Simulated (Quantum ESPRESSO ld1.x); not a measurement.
Problem. Charge is removed step by step from the 3d down level of the gallium ion Ga+, starting from [Ar] 3d(up 5, down 5) 4s2. Code: ld1.x of Quantum ESPRESSO 7.5. Model: scalar-relativistic Kohn-Sham, LDA (Slater exchange, Perdew-Zunger correlation), spin-polarised, spherical densities, point nucleus. At the starting occupation the eigenvalue is -27.752 eV. Estimate the energy to remove one whole electron from this level, the eigenvalue at the end, and how far E(n) bends from a straight line.

Solution. Delta-SCF 37.279 eV; final eigenvalue -47.303 eV; the deviation from the straight line is -2.445 eV at 0.5 electron removed, the largest on the grid computed. Slater's transition state (half an electron removed) gives 37.163 eV. Integrating minus the eigenvalue over the occupation (Janak's theorem) gives 37.285 eV. In this scalar-relativistic scheme the density is built from large components alone, so the theorem holds only approximately. The mean slope of the eigenvalue, de/dn, is 19.6 eV per electron.

Timing: 11 timed runs behind this took 1.2 to 2 s of wall time each (median 1.7 s), on one thread (processor not recorded).
